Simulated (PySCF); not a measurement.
A TDDFT job was run through a driver script with this input:

```
{"job": {"kind": "uv", "xc": "wB97X-D", "basis": "def2-SVPD", "nstates": 8, "ntriplets": 3}, "charge": 0, "multiplicity": 1}
C     -2.285979     1.091253    -0.790847
C     -1.821071     0.015223    -0.176375
N     -0.467925    -0.198219     0.061052
C      0.079621    -1.274612     0.684394
C      1.434792    -1.083639     0.707136
C      1.620468     0.163053     0.059574
C      2.847432     0.809022    -0.172928
N      3.869363     1.299993    -0.341722
N      0.455565     0.672344    -0.318305
H     -1.614657     1.856825    -1.136917
H     -3.337870     1.225560    -0.958839
H     -2.453225    -0.781284     0.189492
H     -0.521861    -2.078655     1.057942
H      2.194668    -1.717336     1.114177
```

Its output, with some lines taken out ([cut]) and without the SCF cycles:

```
converged SCF energy = -395.4185693072

Static polarisability (au): isotropic 91.248, principal 52.133 90.626 130.985

Singlet excitations
state   eV       nm        f      main configurations
  1   5.2885    234.4   0.41642   H->L 0.93
[cut]
[cut]
  4   6.8940    179.8   0.00295   H->L+2 0.25, H->L+3 0.24, H-4->L 0.17
  5   6.9642    178.0   0.25948   H->L+1 0.74, H-1->L 0.09
  6   7.0825    175.1   0.00562   H-4->L 0.48, H->L+2 0.27, H-4->L+1 0.13
  7   7.2236    171.6   0.06390   H-3->L 0.61, H-1->L+1 0.29
  8   7.2800    170.3   0.03013   H->L+2 0.37, H->L+3 0.20, H->L+5 0.11

[cut]
```

Computed, not measured: TDDFT wB97X-D/def2-SVPD, vertical, gas phase, core orbitals frozen in the response (PySCF). Geometry: GFN2-xTB, one conformer, isolated molecule.

Q: Restore the lines that were cut, in order.

A: 
```
  2   6.0011    206.6   0.06801   H-1->L 0.85, H->L+1 0.08
  3   6.0362    205.4   0.00193   H-2->L 0.95
Triplet excitations (Tamm-Dancoff, eV): 3.6772 4.3034 5.1112
```

Q: Give the mean polarisability in Å³.

A: 91.25 au × 0.148185 = 13.52 Å³.

Q: What is the polarisability anisotropy, √(½[(α1 − α2)² + (α2 − α3)² + (α3 − α1)²])?

A: 68.29 au.

Q: Which orbital energies lie behind H and L?

A: HOMO -9.13 eV and LUMO 0.03 eV, a gap of 9.16 eV; state 1 differs from that by -3.87 eV.

Q: Which species is it?

A: `C=Cn1ccc(C#N)n1` (C6H5N3), point group Cs.

H and L stand for HOMO and LUMO.

On Arm Neoverse V2, one thread, shared host with 192 logical CPUs at a one-minute load of 61, this took 50 s of wall time and 0.90 GiB of memory at its peak.

The values belong to the conformer `[CH2:1]=[CH:2][n:3]1[cH:4][cH:5][c:6]([C:7]#[N:8])[n:9]1`: C1–C2–N3–C4 180°.

The pairwise dispersion term of wB97X-D wasn't added to the energies; at a given geometry it leaves orbitals and properties as they are.
